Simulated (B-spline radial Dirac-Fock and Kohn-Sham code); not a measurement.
## Form factor and incoherent scattering function of Ti²⁺

System: titanium as Ti²⁺, [Ar] 3d2, inside a Watson sphere of charge -2 and radius 2 Å (a model of the Madelung potential; inside it an electron's potential energy is raised by 14.4 eV).

Input file task.json (cfg lists n, l and occupation; rrms is the nuclear radius in fm):

```json
{"items": [{
  "Z": 22,
  "q": 2,
  "cfg": [[1, 0, 2], [2, 0, 2], [2, 1, 6], [3, 0, 2], [3, 1, 6], [3, 2, 2]],
  "A": 48,
  "rrms": 3.5921,
  "watson": [-2, 2.0],
  "do": ["scatter"],
  "s": [0.0, 0.05, 0.1, 0.15, 0.2, 0.25, 0.3, 0.35, 0.4, 0.45, 0.5, 0.6, 0.7, 0.8, 0.9, 1.0, 1.1, 1.2, 1.4, 1.6, 1.8, 2.0, 2.5, 3.0, 3.5, 4.0, 5.0, 6.0],
  "pz": [0, 0.1, 0.14, 0.19, 0.26, 0.36, 0.5, 0.69, 0.95, 1.3, 1.8, 2.5, 3.4, 4.7, 6.5, 9.0, 12.0, 17.0, 24.0, 32.0, 45.0],
  "hv_scatter": [8047.8, 10000, 20000, 30000, 100000, 200000, 500000, 1000000]
}]}
```

Launch: `python xray_run.py task.json out`

Calculated with a radial B-spline solver, using relativistic Hartree-Fock (Dirac-Fock) wave functions, averaged over the configuration. f₀ is the Fourier transform of the spherical electron density, S the Waller-Hartree incoherent function, and s = sin θ/λ. The electron scattering factor follows from the Mott-Bethe formula f_e = 0.023934 Å⁻¹·(Z − f₀)/s².

| s (Å⁻¹) | f₀ | S | f_e (Å) |
| --- | --- | --- | --- |
| 0 | 20.000 | 0.000 | – |
| 0.05 | 19.700 | 0.350 | 22.022 |
| 0.1 | 18.859 | 1.279 | 7.519 |
| 0.15 | 17.626 | 2.525 | 4.652 |
| 0.2 | 16.182 | 3.855 | 3.481 |
| 0.25 | 14.685 | 5.136 | 2.801 |
| 0.3 | 13.253 | 6.313 | 2.326 |
| 0.35 | 11.959 | 7.375 | 1.962 |
| 0.4 | 10.839 | 8.326 | 1.670 |
| 0.45 | 9.899 | 9.170 | 1.430 |
| 0.5 | 9.127 | 9.915 | 1.232 |
| 0.6 | 7.996 | 11.138 | 0.931 |
| 0.7 | 7.238 | 12.081 | 0.721 |
| 0.8 | 6.678 | 12.841 | 0.573 |
| 0.9 | 6.202 | 13.492 | 0.467 |
| 1 | 5.753 | 14.076 | 0.389 |
| 1.1 | 5.309 | 14.611 | 0.330 |
| 1.2 | 4.870 | 15.102 | 0.285 |
| 1.4 | 4.035 | 15.952 | 0.219 |
| 1.6 | 3.313 | 16.632 | 0.175 |
| 1.8 | 2.732 | 17.161 | 0.142 |
| 2 | 2.290 | 17.569 | 0.118 |
| 2.5 | 1.637 | 18.246 | 0.078 |
| 3 | 1.339 | 18.670 | 0.055 |
| 3.5 | 1.171 | 18.982 | 0.041 |
| 4 | 1.044 | 19.227 | 0.031 |
| 5 | 0.820 | 19.569 | 0.020 |
| 6 | 0.627 | 19.766 | 0.014 |

f₀ starts at the number of electrons, 20, and has fallen to half at s ≈ 0.44 Å⁻¹. The sum of ⟨r²⟩ over the electrons is 16.59 bohr². For an ion f_e diverges as s goes to zero, because of the net charge.
